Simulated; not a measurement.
All-electron atom: Mc in [Rn] 5f14 6d10 7s2 7p3 (a chosen configuration; the ground configuration is not known). All-electron calculation, scalar-relativistic Kohn-Sham, BLYP, spin-unpolarised, spherical densities, finite nucleus; Fermi nuclear charge, rms radius 6.1 fm (estimated from 0.836 A^(1/3) + 0.57 fm). Program: a radial shooting solver on a logarithmic mesh with Libxc functionals.

Unscreened Slater integrals over Kohn-Sham orbitals (cm^-1).

integral    value
F0(7p,7p)   60231
F2(7p,7p)   31989
F0(7p,7s)   71380
G1(7p,7s)   32446
F0(7p,6d)   75168
F2(7p,6d)   24006
G1(7p,6d)   10183
G3(7p,6d)  8120.5
F0(7p,6p)   77319
F2(7p,6p)   16874
G0(7p,6p)  2384.1
G2(7p,6p)  3331.9
F0(7s,7s)   96192
F0(7s,6d)  108930
G2(7s,6d)   36499
F0(7s,6p)  116170
G1(7s,6p)   14207
F0(6d,6d)  134720
F2(6d,6d)   72109
F4(6d,6d)   48681
F0(6d,6p)  152610
F2(6d,6p)   76432
G1(6d,6p)   86772
G3(6d,6p)   54988
F0(6p,6p)  183130
F2(6p,6p)  100500

Derived for the open shells (J is the average intra-shell exchange parameter used in DFT+U). 7p: J = F2/5 = 6398 cm^-1.

The run behind this took 0.23 s of wall time on one thread (processor not recorded).
